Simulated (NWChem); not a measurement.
|  | SMILES | formula | geometry optimised at |
|---|---|---|---|
| A | CO[Si]I | CH3IOSi, singlet | PBE0/def2-SVP |
| B | CO[Si]Cl | CH3ClOSi, singlet | PBE0/def2-SVP |
| C | CO[SiH] | CH4OSi, singlet | PBE0/def2-SVP |
| D | O([Si]Br)C | CH3BrOSi, singlet | PBE0/def2-SVP |

Problem. Rank by static isotropic polarisability, lowest first, as NWChem gives it at B3LYP/def2-SVPD; def2 core potentials past Kr. Flexible species stand in one conformer each, which need not be the lowest.

Solution. C (50.0 bohr³), B (61.2 bohr³), D (70.2 bohr³), A (86.5 bohr³)
